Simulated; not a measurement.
All-electron atom: the plutonium ion Pu9+ in [Hg] 5f3 6p2.

Method: non-relativistic Kohn-Sham, TPSS, spin-polarised, spherical densities, point nucleus; open shells are filled with parallel spins first (spin-orbit coupling, left out, can overturn this in heavy ions); meta-GGA in the generalised Kohn-Sham scheme; relativity is left out, which matters for an element this heavy; computed with a radial shooting solver on a logarithmic mesh with Libxc functionals.

Energy parts (eV):
total: -734508.03
kinetic: 734371.42
electron-nucleus: -1731610.84
Hartree: 274859.29
exchange-correlation: -12127.90

Orbitals (lengths in bohr, moments of r in powers of bohr; <r^-3> diverges for s and p1/2):
orbital  occ.  eigenvalue (eV)  <r^-3>
1s up       1        -105229.4       -
1s down     1        -105229.3       -
2s up       1        -18432.24       -
2s down     1        -18432.18       -
2p up       3        -17845.68   30080
2p down     3        -17845.59   30080
3s up       1        -4773.242       -
3s down     1        -4772.632       -
3p up       3        -4485.881    6840
3p down     3        -4485.298    6841
3d up       5        -3950.919    1248
3d down     5        -3950.473    1248
4s up       1        -1312.787       -
4s down     1        -1312.570       -
4p up       3        -1179.005    1784
4p down     3        -1178.740    1784
4d up       5        -930.0553   299.6
4d down     5        -929.6886   299.5
4f up       7        -585.2176   78.03
4f down     7        -584.6223   78.04
5s up       1        -384.3145       -
5s down     1        -382.1218       -
5p up       3        -331.6096   435.6
5p down     3        -329.2299   438.4
5d up       5        -238.8373   62.54
5d down     5        -236.0259   63.21
5f up       3        -129.9080   10.44
5f down     0        -126.2703   10.66
6s up       1        -146.0944       -
6s down     1        -141.4494       -
6p up       2        -127.9571   105.0
6p down     0        -123.5328   102.7

The highest occupied level is 6p up at -127.96 eV. Spin moment in Bohr magnetons: 5.

Cost: the calculation behind this took 0.22 s of wall time on one thread (processor not recorded).
